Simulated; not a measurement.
Values are calculated unless marked as measured or tabulated.
Q: All-electron atom: U I in [Rn] 5f3 6d1 7s2 (the NIST ground configuration). Level of theory: scalar-relativistic Kohn-Sham, r2SCAN, spin-polarised, spherical densities, finite nucleus; open shells are filled with parallel spins first (spin-orbit coupling, left out, can overturn this in heavy ions); meta-GGA in the generalised Kohn-Sham scheme; Fermi nuclear charge, rms radius 5.8571 fm (a radial shooting solver on a logarithmic mesh with Libxc functionals). Some entries of the table are withheld. Estimate them.

orbital,occ.,eigenvalue (eV),<1/r> (bohr^-1)
1s down,1,-116050.7,122.6
1s up,1,-116050.7,122.6
2s up,1,-21736.31,28.91
2s down,1,-21736.30,28.91
2p up,3,-18067.86,24.15
2p down,3,-18067.85,24.15
3s up,1,-5503.255,10.67
3s down,1,-5502.890,10.67
3p up,3,-4481.014,9.328
3p down,3,-4480.635,9.328
3d up,5,-3589.163,8.645
3d down,5,-3588.870,8.645
4s up,1,-1411.026,4.649
4s down,1,-1410.835,4.648
4p up,3,-1075.809,4.098
4p down,3,-1075.678,4.097
4d up,5,-735.8144,3.699
4d down,5,-735.6553,3.698
4f up,7,-376.0980,3.351
4f down,7,-375.7767,3.351
5s up,1,-314.8848,2.082
5s down,1,-313.7557,2.088
5p up,3,-211.8279,1.800
5p down,3,-210.2243,1.806
5d up,5,-101.7510,1.494
5d down,5,-99.6549,1.500
6s up,1,-49.7811,0.8925
6s down,1,-47.6811,0.8863
6p up,3,-24.7518,0.7112
6p down,3,-22.9357,0.7058
7s up,1,(1),(2)
5f up,3,-4.0016,0.9143
7s down,1,(3),(4)
6d up,1,-2.7440,0.4117
5f down,0,-1.6315,0.9016
6d down,0,-1.4528,0.3776

A: 
(1) 7s up eigenvalue (eV): -4.5875
(2) 7s up <1/r> (bohr^-1): 0.3138
(3) 7s down eigenvalue (eV): -3.8703
(4) 7s down <1/r> (bohr^-1): 0.2886

The calculation behind this took 0.32 s of wall time on one thread (processor not recorded).
